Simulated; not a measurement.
A nudged elastic band was laid between two geometries of CH4OSSi (8 atoms, charge 0, multiplicity 1).

Computed with RKS r2SCAN-D4/def2-SVP.

| Property | Result |
| --- | --- |
| movable images | 7 |
| climbing image | yes |
| spring | 5.0 eV/Å² |
| optimiser | quadratic models (default) |
| start path | through a guess of the saddle point |
| force threshold | 0.03 eV/Å |
| iteration limit | 60 |
| end points | relaxed |

Image 0:

```xyz
8
Properties=species:S:1:pos:R:3
O -1.131 0.432 -0.887
C -0.232 -0.173 -0.091
Si 1.046 0.687 0.885
S -0.586 -1.865 0.148
H -0.875 1.364 -0.993
H 1.603 1.701 -0.078
H 2.073 -0.354 1.208
H -1.899 -1.793 -0.193
```

Image 8:

```xyz
8
Properties=species:S:1:pos:R:3
O -1.190 0.041 -1.390
C -0.532 -0.288 -0.433
Si 0.801 0.886 0.332
S -0.718 -1.883 0.400
H 0.082 2.097 0.821
H 1.743 1.253 -0.762
H 1.518 0.211 1.452
H -1.705 -2.318 -0.419
```

Q: Which bonds break or form, and what moves?

A: Bonds broken: O1–H5. Bonds formed: Si3–H5.

Q: What energy profile does the band end with?

A: The forces met the threshold. The highest image is number 4 of 0 to 8, 90.2 kJ/mol above the first end and 235.4 kJ/mol above the last; the last end lies 145.3 kJ/mol below the first. Neighbouring images differ by up to 1.6 eV, so the band resolves the path poorly. A vibrational analysis at the climbing image gives one clearly imaginary mode, 1206i cm⁻¹: a first-order saddle point. The orbitals stay closed-shell, which can raise the energy where a bond breaks towards radicals; this wasn't checked here.

| image | path coordinate (Å) | energy (kJ/mol) | O1–H5 (Å) | Si3–H5 (Å) |
| --- | --- | --- | --- | --- |
| 0 | 0.00 | 0.0 | 0.97 | 2.77 |
| 1 | 0.58 | 7.4 | 0.97 | 2.72 |
| 2 | 1.16 | 27.7 | 0.98 | 2.60 |
| 3 | 1.75 | 58.4 | 1.00 | 2.35 |
| 4 | 2.33 | 90.2 | 1.21 | 1.92 |
| 5 | 3.07 | -64.5 | 2.03 | 1.53 |
| 6 | 3.81 | -139.0 | 2.84 | 1.48 |
| 7 | 4.56 | -144.4 | 3.14 | 1.49 |
| 8 | 5.30 | -145.3 | 3.28 | 1.49 |

Q: What is the geometry of the highest image?

A: 
```xyz
8
Properties=species:S:1:pos:R:3
O -1.373 0.526 -0.355
C -0.385 -0.237 -0.092
Si 1.040 1.008 0.435
S -0.500 -1.933 -0.263
H -0.756 1.513 -0.036
H 2.045 0.752 -0.669
H 1.735 0.377 1.622
H -1.807 -2.006 -0.643
```

Run time: 2.9 min on 2 threads of Intel(R) Xeon(R) Platinum 8488C (Sapphire Rapids), with other jobs on the host, peak memory 0.17 GiB.
